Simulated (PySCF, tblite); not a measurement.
Isomers of C7H13FSi, one GFN2-xTB conformer each. Single-point energies are computed at PBE0/pcSseg-1 (PySCF, gas phase, no added dispersion term), electronic only.

```json
{"SMILES": "C=C=C[Si@@H](CF)CCC", "GFN2-xTB relative energy (kJ/mol)": "30.1"}
{"SMILES": "C=C=C[C@H](CF)[SiH2]CC", "GFN2-xTB relative energy (kJ/mol)": "0.0"}
```

Conformers: `[CH2:1]=[C:2]=[CH:3][Si@@H:4]([CH2:5][F:6])[CH2:7][CH2:8][CH3:9]` with C2–C3–Si4–C5 11°, C3–Si4–C5–F6 -66°, C3–Si4–C7–C8 92°, Si4–C7–C8–C9 -63°; `[CH2:1]=[C:2]=[CH:3][C@H:4]([CH2:5][F:6])[SiH2:7][CH2:8][CH3:9]` with C2–C3–C4–C5 -127°, C3–C4–C5–F6 -69°, C3–C4–Si7–C8 -64°, C4–Si7–C8–C9 -176°.

Problem. What does PBE0/pcSseg-1 give for the same structures?

Solution. 
```tsv
SMILES	PBE0/pcSseg-1 E (Eh)	PBE0/pcSseg-1 (kJ/mol)	GFN2-xTB (kJ/mol)	point group
C=C=C[Si@@H](CF)CCC	-663.23733	0.0	30.1	C1
C=C=C[C@H](CF)[SiH2]CC	-663.23339	10.3	0.0	C1
```

GFN2-xTB puts C=C=C[C@H](CF)[SiH2]CC lowest instead. Neighbours about 10 kJ/mol apart or less (C=C=C[Si@@H](CF)CCC and C=C=C[C@H](CF)[SiH2]CC) can change places with a better method, another conformer or zero-point energy.

Problem. Which frontier levels, dipoles and rotational constants go with these structures?

Solution. 
```
                SMILES  HOMO (eV, PBE0/pcSseg-1)  LUMO (eV)  dipole (D)       A, B, C (MHz)
   C=C=C[Si@@H](CF)CCC                     -7.34      -0.08        2.24  1937, 767.5, 594.2
C=C=C[C@H](CF)[SiH2]CC                     -7.14       0.17        1.98  1260, 972.4, 587.9
```

Problem. What happens when harmonic zero-point energies from GFN2-xTB frequencies are added?

Solution. 
| SMILES | ZPE (kJ/mol) | electronic (kJ/mol) | with ZPE (kJ/mol) |
| --- | --- | --- | --- |
| C=C=C[Si@@H](CF)CCC | 462.1 | 0.0 | 0.0 |
| C=C=C[C@H](CF)[SiH2]CC | 457.4 | 10.3 | 5.7 |

The zero-point energies span 4.7 kJ/mol. The order is unchanged.

Wall time of the runs with 22 atoms in the input: PBE0/pcSseg-1 NMR shielding in PySCF (2 runs), 45 to 88 s each. They ran on one thread of Arm Neoverse N1 or Arm Neoverse V2. The times give a sense of scale. The hosts were shared with other jobs.
